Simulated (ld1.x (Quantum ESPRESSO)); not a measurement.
Values are calculated unless marked as measured or tabulated.
## Hardness and transferability of assorted potentials

Generated with ld1.x 7.5 (TM, RRKJ, ultrasoft, PAW), atompaw 4.2 or ONCVPSP 4.0.1. The cutoff is in Ry: for ld1.x and atompaw files where the sum of valence levels is converged to 10 mRy in a Bessel basis, for ONCV files where the hardest occupied wave has 1 mHa per electron of residual kinetic energy. The error is the largest all-electron minus pseudo excitation energy over each file’s own test configurations (ionisations up to +4, promotions, holes and added fractions of an electron), all of which were solved. The labels leave out finer settings (local radius, basis sizes, second energies), which also bear on the numbers. Spin-polarised tests are not counted. The rows are a selection from randomly drawn settings: files with unsolved tests, undetermined cutoffs or missed reference levels are left out.

A true bound ghost makes a file unfit for plane-wave use even where its test errors are small: the radial tests pick states by their node count and pass the ghost by.

```tsv
element	potential	cutoff (Ry)	largest error (meV)	bound ghosts
C	PAW, PBE, scalar-relativistic, rc 1.05/2.05/2.05 (spd), local smoothed, core correction yes, reference 2s2 2p0	25	-10	none
N	TM, Wu–Cohen, scalar-relativistic, rc 0.65/1.30/1.30 (spd), local smoothed, core correction no, reference 2s2 2p3	160	+797	none
Ne	RRKJ, PBE, scalar-relativistic, rc 0.70/0.85 (sp), local s, core correction yes, reference 2s2 2p6	200	+420	none
Si	TM, PBE, fully relativistic, rc 1.30/1.40 (sp), local smoothed, core correction no, reference 3s1 3p3	50	+21	none
S	TM, LDA (PZ), scalar-relativistic, rc 1.05/1.55/1.45 (spd), local p, core correction no, reference 3s2 3p4	80	+144	none
Po	TM, PBE, scalar-relativistic, rc 1.50/1.95 (sp), local smoothed, core correction no, reference 6s2 6p3	55	+89	s, p, d
Fr	TM, PBE, scalar-relativistic, rc 3.40/3.75/3.75 (spd), local s, core correction no, reference 6p6 7s1 7p0	8	-67	none
```

Problem. Fill in the row for Be: RRKJ, PBE, scalar-relativistic, rc 1.65/3.50/3.20 (spd), local p, core correction yes, reference 2s1.5 2p0.5.

Solution. cutoff 10 Ry, largest error -86 meV, bound ghosts: none.

Problem. Fill in the row for Cl: TM semilocal, PBE, scalar-relativistic, rc 1.20/1.45/1.25 (spd), local d, core correction no, reference 3s2 3p5.

Solution. cutoff 50 Ry, largest error +180 meV, bound ghosts: none.

Run times: 9 timed runs behind this took 0.71 to 1.9 s of wall time each (median 1.2 s), on one thread (processor not recorded).
